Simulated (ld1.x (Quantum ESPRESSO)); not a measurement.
Values are calculated unless marked as measured or tabulated.
# Potentials for polonium compared

Generated with ld1.x 7.5 (TM, RRKJ, ultrasoft, PAW), atompaw 4.2 or ONCVPSP 4.0.1. The cutoff is in Ry: for ld1.x and atompaw files where the sum of valence levels is converged to 10 mRy in a Bessel basis, for ONCV files where the hardest occupied wave has 1 mHa per electron of residual kinetic energy. The error is the largest all-electron minus pseudo excitation energy over each file’s own test configurations (ionisations up to +4, promotions, holes and added fractions of an electron), all of which were solved. The labels leave out finer settings (local radius, basis sizes, second energies), which also bear on the numbers. Spin-polarised tests are not counted. The rows are a selection from randomly drawn settings: files with unsolved tests, undetermined cutoffs or missed reference levels are left out.

A true bound ghost makes a file unfit for plane-wave use even where its test errors are small: the radial tests pick states by their node count and pass the ghost by.

```csv
potential,cutoff (Ry),largest error (meV),bound ghosts
"TM, LDA (PZ), scalar-relativistic, rc 1.55/2.25 (sp), local p, core correction no, reference 6s2 6p4",50,+244,none
"TM, LDA (PZ), fully relativistic, rc 1.60/1.70/1.45/1.40 (spdf), local s, core correction yes, reference 5d10 6s2 6p4",90,-67,p3/2
"TM, PBE, scalar-relativistic, rc 1.45/2.50/1.60 (spd), local s, core correction no, reference 5d10 6s2 6p4",70,-75,none
"ultrasoft, LDA (PZ), scalar-relativistic, rc 1.90/1.95/1.15 (spd), local smoothed, core correction yes, reference 5d10 6s2 6p4",90,-69,"s, p"
```

(1) Fill in the row for Po: RRKJ, PBE, scalar-relativistic, rc 1.70/2.00/1.95/2.05 (spdf), local s, core correction yes, reference 5d10 6s2 6p3.5.

(2) Fill in the row for Po: TM, LDA (PZ), fully relativistic, rc 1.70/1.80 (sp), local s, core correction yes, reference 6s2 6p2.

## Answers

(1) cutoff 50 Ry, largest error -198 meV, bound ghosts: none.

(2) cutoff 35 Ry, largest error -173 meV, bound ghosts: d.

Timing: 6 timed runs behind this needed 2.2 to 3 s of wall time each (median 2.6 s), on one thread (processor not recorded).
